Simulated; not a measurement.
Reactions of `NC(O)CO`.

Isolated molecules relaxed with PBE0-D4/def2-TZVP; ΔE leaves out vibrations. CCSD(T)/CBS adds triple-zeta CCSD(T) − MP2 to the extrapolated MP2 energy (def2 sets, frozen cores). This one scheme is used for every species, atoms too. For atomizations the MP2-based limit and the directly extrapolated one differ by several kJ/mol either way, and by 10 to 25 for some Ge, Se and Sn compounds, so smaller differences from it don't rank the levels. Functionals use def2-TZVPP. No spin–orbit coupling; open shells (•) take unrestricted orbitals. Spin–orbit coupling would lower the free atoms: a little for C, O. Bonds to Se are less sure, by a few kJ/mol each and by 10 to 20 or more in all where they break to atoms, as the def2 sets lack core-valence functions. Scalar relativity is left out up to krypton. Each species was taken in one conformer, which may not be the lowest.

```tsv
reaction	MP2/CBS(def2) (kJ/mol)	ωB97M-V (kJ/mol)	PBE0-D4 (kJ/mol)	ωB97X-V (kJ/mol)	CCSD(T)/CBS(def2) (kJ/mol)
`NC(O)CO` + H–F → `NC(F)CO` + H₂O	-12	-21	-19	-22	-15
`NC(O)CO` → `OCNCO`	18	17	14	15	18
`NC(O)CO` → `[CH2]` (triplet) + `NC(O)O`	411	402	394	411	400
`NC(O)CO` → 2 C• + 7 H• + N• + 2 O•	4626	4552	4539	4544	4542
`NC(O)CO` + CH₄ → `CC(N)CO` + H₂O	-25	-10	-13	-8	-19
`NC(O)CO` + H₂ → `OCCO` + NH₃	-55	-55	-57	-53	-57
`NC(O)CO` + CH₄ → `CCC(N)O` + H₂O	-42	-27	-30	-25	-36
`NC(O)CO` → `NCOCO`	48	42	40	40	45
`NC(O)CO` + H₂Se → `NC(O)[SeH]` + CH₃OH	34	42	32	43	39
`NC(O)CO` + H₂O → `OCC(O)O` + NH₃	-3	-11	-10	-12	-6
```

Largest T1 diagnostic: 0.011, for `[CH2]` (triplet).

Wall times of runs on species here (2 to 14 atoms): PBE0-D4/def2-TZVPP single point (18 runs), 0.05 to 3.4 s each on 2 to 4 threads; CCSD(T)/def2-TZVPP single point (18 runs), 0.1 s to 5.1 min each on 2 to 4 threads, plus one NVIDIA H100 GPU for one of the runs. They ran on various AMD EPYC and Arm Neoverse processors (where recorded). Some hosts and some GPUs were shared with other jobs. The program was a development build.
